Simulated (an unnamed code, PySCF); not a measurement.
Species: AlH, charge 0, multiplicity 1. SMILES: [AlH]
Geometry: optimised at B3LYP-D3(BJ)/def2-TZVP (unnamed code).

Wanted: vertical ionisation energy (to the doublet state of charge +1; each state is the SCF solution reached for its spin; for the singlet the Hartree-Fock reference is unstable and T1 is 0.014), in eV. Cores are frozen in MP2, double hybrids, RPA and coupled cluster. Open shells: UHF or UKS. Spin-orbit coupling is left out. No relativistic terms. CBS(X,Y): correlation extrapolated as X^-3; Hartree-Fock from the larger set. The bracket is a focal-point correction in the basis named.

| level | program | vertical ionisation energy (eV) | minus last row |
|---|---|---|---|
| HF/aug-cc-pV(T+d)Z | unnamed code | 7.25 | -1.05 |
| HF/def2-TZVPPD | unnamed code | 7.25 | -1.05 |
| HF/def2-QZVPPD | unnamed code | 7.25 | -1.05 |
| PBE0/def2-TZVPD | unnamed code | 8.13 | -0.17 |
| BHLYP/def2-TZVPD | unnamed code | 8.10 | -0.20 |
| wB97M-V/def2-TZVPD | unnamed code | 8.20 | -0.10 |
| wB97X-V/def2-TZVPD | unnamed code | 8.21 | -0.09 |
| MP2/def2-SVPD | unnamed code | 7.92 | -0.38 |
| MP2/def2-QZVPPD | unnamed code | 8.09 | -0.21 |
| RI-MP2/aug-cc-pV(T+d)Z | unnamed code | 8.06 | -0.24 |
| RI-MP2/def2-QZVPPD | unnamed code | 8.09 | -0.21 |
| SCS-MP2/def2-SVPD | unnamed code | 8.01 | -0.29 |
| SCS-MP2/def2-TZVPPD | unnamed code | 8.16 | -0.14 |
| SCS-MP2/def2-QZVPPD | unnamed code | 8.21 | -0.09 |
| CCSD/aug-cc-pV(D+d)Z | unnamed code | 8.19 | -0.11 |
| CCSD/def2-SVPD | unnamed code | 8.14 | -0.16 |
| CCSD/CBS(aug-cc-pV(T+d)Z,aug-cc-pV(Q+d)Z) | unnamed code | 8.27 | -0.03 |
| CCSD(T)/aug-cc-pV(D+d)Z | unnamed code | 8.20 | -0.10 |
| CCSD(T)/aug-cc-pV(Q+d)Z | unnamed code | 8.29 | -0.01 |
| RI-MP2/CBS(aug-cc-pV(T+d)Z,aug-cc-pV(Q+d)Z)+[CCSD(T)-MP2]/aug-cc-pV(Q+d)Z | unnamed code | 8.32 | 0.02 |
| CCSD(T)/CBS(aug-cc-pV(T+d)Z,aug-cc-pV(Q+d)Z) | unnamed code | 8.30 | 0.00 |

For comparison, minus the highest occupied orbital energy (PySCF): 5.01 eV at M06-L/def2-TZVPD, 5.04 eV at TPSS/def2-TZVPD, 6.69 eV at M06-2X/def2-TZVPD.
